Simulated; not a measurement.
ZnO, closed-shell singlet (the spin of the measured ground state), most abundant isotopes (63.9291 and 15.9949 u). Constants from fifth-degree fits in 1/R to seven points on the lowest spin-restricted solution found; no spin–orbit coupling, no relativity up to Kr; ω_e x_e and α_e move by some per cent with the fit.

Correlated levels freeze the inner cores; with def2 sets outer-core shells near the valence are correlated too. CBS: X⁻³ extrapolation of the correlation energy, Hartree–Fock from the larger set.

Codes used: the program.

| level | r_e (Å) | ω_e (cm⁻¹) | ω_e x_e (cm⁻¹) | α_e (cm⁻¹) |
|---|---|---|---|---|
| PBE/def2-TZVPP | 1.7039 | 746.9 | 4.60 | 0.00380 |
| CCSD(T)/CBS(def2-TZVPP, def2-QZVPP) | 1.7037 | 749.8 | 6.23 | 0.00441 |

D_e from total energies of the atoms and the molecule: 1.92 eV at PBE/def2-TZVPP; 1.65 eV at CCSD(T)/CBS(def2-TZVPP, def2-QZVPP). The atoms are in their ground states, Zn ¹S and O ³P, which together form only triplets. The singlet curve leads to the higher limit with O ¹D, so its Morse depth and this D_e refer to different limits.

Q: Derive the rotational constants, the centrifugal constant, the fundamental, the zero-point energy and the force constant, and test the Morse rule for the well depth.

A: 
μ = 12.79391 u.
- PBE/def2-TZVPP: B_e = 16.8576/(μ r_e²) = 0.45383 cm⁻¹; B₀ = B_e − α_e/2 = 0.45193 cm⁻¹; D = 4B_e³/ω_e² = 6.70e-07 cm⁻¹; fundamental ω_e − 2ω_e x_e = 738 cm⁻¹; zero-point energy ω_e/2 − ω_e x_e/4 = 372 cm⁻¹; k = μ(2πcω_e)² = 421 N/m; the line J = 1 ← 0 at 2B₀ = 27.10 GHz; a Morse well would hold ω_e²/(4ω_e x_e) = 3.76 eV against the computed D_e of 1.92 eV
- CCSD(T)/CBS(def2-TZVPP, def2-QZVPP): B_e = 16.8576/(μ r_e²) = 0.45396 cm⁻¹; B₀ = B_e − α_e/2 = 0.45176 cm⁻¹; D = 4B_e³/ω_e² = 6.66e-07 cm⁻¹; fundamental ω_e − 2ω_e x_e = 737 cm⁻¹; zero-point energy ω_e/2 − ω_e x_e/4 = 373 cm⁻¹; k = μ(2πcω_e)² = 424 N/m; the line J = 1 ← 0 at 2B₀ = 27.09 GHz; a Morse well would hold ω_e²/(4ω_e x_e) = 2.80 eV against the computed D_e of 1.65 eV

Doubts at one or more of the structures used: a restricted determinant that unrestricted orbitals would lower (CCSD(T)/CBS(def2-TZVPP, def2-QZVPP)).
